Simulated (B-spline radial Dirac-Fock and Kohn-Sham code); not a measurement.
**Magnetic form factor of the 4d shell of Rn⁴¹⁺**

System: the Rn⁴¹⁺ ion, configuration [Kr] 4d9.

The run's input, task.json:

```json
{"items": [{
  "Z": 86,
  "q": 41,
  "cfg": [[1, 0, 2], [2, 0, 2], [2, 1, 6], [3, 0, 2], [3, 1, 6], [3, 2, 10], [4, 0, 2], [4, 1, 6], [4, 2, 9]],
  "A": 222,
  "rrms": 5.6915,
  "do": ["scatter"],
  "s": [0.0, 0.05, 0.1, 0.15, 0.2, 0.25, 0.3, 0.35, 0.4, 0.45, 0.5, 0.6, 0.7, 0.8, 0.9, 1.0, 1.1, 1.2, 1.4, 1.6, 1.8, 2.0, 2.5, 3.0, 3.5, 4.0, 5.0, 6.0],
  "pz": [0, 0.1, 0.2, 0.3, 0.4, 0.5, 0.6, 0.8, 1.0, 1.2, 1.4, 1.6, 1.8, 2.0, 2.5, 3.0, 4.0, 5.0, 7.0, 10.0, 15.0, 20.0, 30.0, 40.0, 60.0, 100.0],
  "hv_scatter": [1000, 2000, 5000, 8047.8, 17479.3, 30000, 500000, 1000000]
}]}
```

Launch: `python xray_run.py task.json out`

Method: Dirac-Fock densities. Computed with a B-spline atomic structure program. ⟨j_K⟩ is the integral of the 4d radial density with the spherical Bessel function j_K(4πsr), s = sin θ/λ.

```
s (Å⁻¹)    ⟨j0⟩    ⟨j2⟩    ⟨j4⟩
      0  1.0000  0.0000  0.0000
   0.05  0.9974  0.0010  0.0000
    0.1  0.9897  0.0041  0.0000
   0.15  0.9769  0.0092  0.0000
    0.2  0.9592  0.0162  0.0001
   0.25  0.9369  0.0249  0.0002
    0.3  0.9103  0.0352  0.0005
   0.35  0.8797  0.0470  0.0008
    0.4  0.8455  0.0599  0.0014
   0.45  0.8081  0.0737  0.0022
    0.5  0.7681  0.0882  0.0033
    0.6  0.6819  0.1183  0.0064
    0.7  0.5907  0.1480  0.0111
    0.8  0.4986  0.1754  0.0175
    0.9  0.4089  0.1988  0.0255
      1  0.3248  0.2172  0.0352
    1.1  0.2485  0.2295  0.0462
    1.2  0.1817  0.2355  0.0581
    1.4  0.0797  0.2291  0.0827
    1.6  0.0191  0.2026  0.1047
```

Radial moments of the shell: ⟨r²⟩ = 0.1409, ⟨r⁴⟩ = 0.02913, ⟨r⁶⟩ = 0.007977 in powers of bohr.
